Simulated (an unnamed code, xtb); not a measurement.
**Relative energy of two isomers of C2H8AlClO**

Structure I: `C[CH2][Al@H-]([OH2+])[Cl]`, a singlet. Structure II: `[CH3][Al-]([CH3])([OH2+])[Cl]`, a singlet. Both are isolated molecules in the gas phase, relaxed with PBE0-D4/def2-SVP; the shapes shown needn't be the lowest conformers.

I (Å):

```xyz
13

C    -1.4397   -0.8454    0.9152
C    -0.8394   -0.6307   -0.4766
Al   -1.7227    0.7559   -1.5406
Cl   -1.5518    2.7672   -0.7244
O    -0.4329    1.2526   -3.0097
H    -0.8997   -1.6130    1.4950
H    -1.4202    0.0817    1.5112
H    -2.4927   -1.1693    0.8633
H    -0.8473   -1.5805   -1.0434
H     0.2273   -0.3534   -0.3850
H    -3.0247    0.5232   -2.4335
H    -0.8185    1.2560   -3.8969
H    -0.2291    2.1792   -2.7880
```

II (Å):

| atom | x (Å) | y (Å) | z (Å) |
| --- | --- | --- | --- |
| C | -1.7226 | 0.0846 | -0.5594 |
| C | 1.2287 | -1.5271 | 0.2076 |
| Al | 0.2256 | 0.0540 | -0.3394 |
| Cl | 1.3055 | 1.4116 | -1.6679 |
| O | 0.4612 | 1.3984 | 1.1570 |
| H | -2.2580 | -0.3138 | 0.3203 |
| H | -2.1210 | 1.0913 | -0.7715 |
| H | -2.0194 | -0.5503 | -1.4119 |
| H | 2.2720 | -1.2863 | 0.4689 |
| H | 0.7717 | -2.0287 | 1.0774 |
| H | 1.2657 | -2.2699 | -0.6074 |
| H | -0.3645 | 1.8134 | 1.4424 |
| H | 0.9755 | 2.0879 | 0.6988 |

Problem. Which of the two would you expect CCSD(T)/def2-SVP + ΔMP2/def2-TZVPP electronic energies to favour?

Solution. Structure II; the calculation gives E(II) − E(I) = −14.4 kcal/mol.

How the difference moves with the method:

```tsv
level	geometry	E(II) − E(I) (kcal/mol)	departure from the last row (kcal/mol)	job, with rough time for the two
PBE0-D4/def2-SVP	PBE0-D4/def2-SVP	−13.3	+1.1	optimisation, 90 s
HF/def2-SVP	PBE0-D4/def2-SVP	−11.6	+2.8	part of the CCSD(T) run
MP2/def2-SVP	PBE0-D4/def2-SVP	−12.2	+2.2	part of the CCSD(T) run
CCSD(T)/def2-SVP	PBE0-D4/def2-SVP	−11.4	+3.0	single point
CCSD(T)/def2-SVP + ΔMP2/def2-TZVPP	PBE0-D4/def2-SVP	−14.4		single point, 45 s
```

As drawn, II has 1 C–Al, 1 C–H in place of 1 C–C, 1 Al–H.

None of the levels shown reverses the order. The largest departure from CCSD(T)/def2-SVP + ΔMP2/def2-TZVPP is that of CCSD(T)/def2-SVP, 3.0 kcal/mol. Levels run at GFN2-xTB geometries aren't shown. The last row adds to CCSD(T) the change of the MP2 difference between the two basis sets, here −3.0 kcal/mol.

With thermal terms from frequencies at re-optimised GFN2-xTB minima (ideal gas, soft modes damped towards free rotors, one conformer each, 298.15 K, 1 atm): the zero-point term adds −0.4 kcal/mol; ΔH is −14.1 and ΔG −15.4 kcal/mol.

The correlated steps freeze 13 core orbitals. Mirror images aren't counted in ΔG. Programs: unnamed code, xtb 6.7.1; the last row on 2 threads of Arm Neoverse V1 on a shared host.
